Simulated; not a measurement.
Two isomers of CH3BFNO: A = `NC1(F)BO1`, B = `O/C=N/BF`.

Isolated molecules relaxed with PBE0-D4/def2-TZVP; ΔE leaves out vibrations. CBS: MP2 limit from def2 TZ/QZ plus the TZ coupled-cluster correction, frozen cores. DFT in def2-TZVPP. B3LYP here is the variant with VWN-RPA as its local correlation; programs differ in this. Each species was taken in one conformer, which may not be the lowest.

Question: Which is lower in electronic energy at CCSD(T)/CBS, and by how much? (An estimate is asked.)

Answer: The calculation gave: B, by 227.8 kJ/mol.

Question: Give E(B) − E(A) in kJ/mol with BLYP-D4, CCSD(T)/def2-TZVPP, B2PLYP, ωB97M-V, B3LYP, LDA (SPW92), MP2/def2-TZVPP. (Best estimate.)

Answer: The calculation gave: BLYP-D4 -241.0, CCSD(T)/def2-TZVPP -230.4, B2PLYP -238.9, ωB97M-V -221.5, B3LYP -241.9, LDA (SPW92) -210.5, MP2/def2-TZVPP -231.9. None reverses the order clearly.

Question: Does the order hold for the free energy at 298.15 K (harmonic terms from PBE0-D4)? (Best estimate.)

Answer: the program gave: Yes: G(B) − G(A) = -230.4 kJ/mol, for one conformer each.

Largest T1 diagnostic: 0.015.

In def2-TZVPP, CCSD(T) changes the Hartree–Fock value by +29.7 kJ/mol (the triples alone add +2.1 kJ/mol) and MP2 changes it by +28.2 kJ/mol. At CCSD(T), def2-SVP lies −8.2 kJ/mol from the extrapolated value and def2-TZVPP −2.6 kJ/mol.

Wall times of runs on species here (8 atoms): BLYP-D4/def2-TZVPP single point (2 runs), 1.6 to 1.9 s each; CCSD(T)/def2-SVP single point (2 runs), 3.3 to 3.4 s each; PBE0-D4/def2-TZVP relaxation (2 runs), 30 to 31 s each; PBE0-D4/def2-TZVP vibrational analysis (2 runs), 85 to 93 s each. They ran on 2 threads of AMD EPYC 7B13 or Arm Neoverse V2. The hosts were shared with other jobs. The program was a development build.
